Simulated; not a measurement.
Values are calculated unless marked as measured or tabulated.
Problem. These are the eigenvalues of the occupied orbitals of an atom or ion with whole-number occupations (eV). Level of theory: scalar-relativistic Kohn-Sham, LDA (Slater exchange, Perdew-Wang correlation), spin-unpolarised, spherical densities, finite nucleus; Fermi nuclear charge, rms radius of each element as measured or else 0.836 A^(1/3) + 0.57 fm (a radial shooting solver on a logarithmic mesh with Libxc functionals).

orbital  eigenvalue
1s        -153640.4
2s        -30065.81
2p        -23827.82
3s        -7856.100
3p        -6167.256
3d        -4950.347
4s        -2128.250
4p        -1579.300
4d        -1115.825
4f        -655.8990
5s        -500.3555
5p        -321.9423
5d        -160.6683
6s         -73.5774
6p         -32.6626
5f         -14.5280
7s          -6.7779
7p          -1.9968

Which element is it, and in what charge state? The configuration may be excited.

Solution. Z = 103, lawrencium, charge 0: Lr in [Rn] 5f14 7s2 7p1. The list shows which subshells hold electrons but not how many an open one holds; the 1s level, -5646.2 hartree, gives Z - s = 106.3 by -(Z - s)^2/2, which with screening and relativity narrows Z to a few neighbours, and the depths of the outer levels then fix element, charge and occupations together.

Timing: the calculation behind this took 2.5 s (wall time) on one thread (processor not recorded).
